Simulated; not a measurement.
Reactions of C3H7BO (`BCC(C)=O`).

Calculated with an electronic-structure code (gas phase, PBE0-D4/def2-TZVP geometries, no zero-point term in ΔE). CCSD(T)/CBS adds triple-zeta CCSD(T) − MP2 to the extrapolated MP2 energy (def2 sets, frozen cores). This one scheme is used for every species. DFT in def2-TZVPP. For Br, Ga, Ge outer-core shells are correlated without core-valence functions, which leaves a few kJ/mol of doubt a bond. Scalar relativity is left out up to krypton. One conformer a species, not always the lowest. Close contacts that the SMILES don't draw, and that count in the energies: O···B 1.66 Å in `BC(C)(C)O`.

```
                                                          reaction  CCSD(T)/CBS(def2) (kJ/mol)
                               `BCC(C)=O` + H–F → `BF` + `CC(C)=O`                        -134
                 `BCC(C)=O` + `C[SiH2]O` → `BC[SiH2]O` + `CC(C)=O`                           ?
                           `BCC(C)=O` + `CBO` → `CBOC(C)=O` + `BC`                           ?
              `BCC(C)=O` + `[NH2][GeH3]` → `BC[NH][GeH3]` + `CC=O`                          83
`BCC(C)=O` + `[OH][Ga]([OH])[Br]` → `C[O][Ga]([OH])[Br]` + `BCC=O`                          89
                           `BCC(C)=O` + `C=CS` → `C=CSC` + `BCC=O`                          31
                   `BCC(C)=O` + `O[SiH3]` → `CC(=O)O[SiH3]` + `BC`                         -38
                 `BCC(C)=O` + `N=C(F)S` → `B/N=C(/F)S` + `CC(C)=O`                        -105
               `BCC(C)=O` + `CC(C)(C)O` → `BC(C)(C)O` + `CCC(C)=O`                           ?
               `BCC(C)=O` + `CB[SiH2]S` → `BS[SiH2]BC` + `CC(C)=O`                         -88
```

Task: Fill in the missing values. (Best estimate.)

Result: Computed: `BCC(C)=O` + `C[SiH2]O` → `BC[SiH2]O` + `CC(C)=O`: -12.5 kJ/mol; `BCC(C)=O` + `CBO` → `CBOC(C)=O` + `BC`: -9.3 kJ/mol; `BCC(C)=O` + `CC(C)(C)O` → `BC(C)(C)O` + `CCC(C)=O`: +9.9 kJ/mol.

Largest T1 diagnostic: 0.015, for `B/N=C(/F)S`.

Wall-clock times of runs on species here (2 to 15 atoms): PBE0-D4/def2-TZVPP single point (26 runs), 0.15 to 11 s each on 2 to 4 threads; PBE0-D4/def2-TZVP vibrational analysis (24 runs), 1.2 s to 9.2 min each on 2 to 4 threads, plus one NVIDIA H100 GPU for one of the runs. They ran on various AMD EPYC, Arm Neoverse and Intel Xeon processors (where recorded). Some hosts and some GPUs were shared, so the times are rough. The program was a development build.
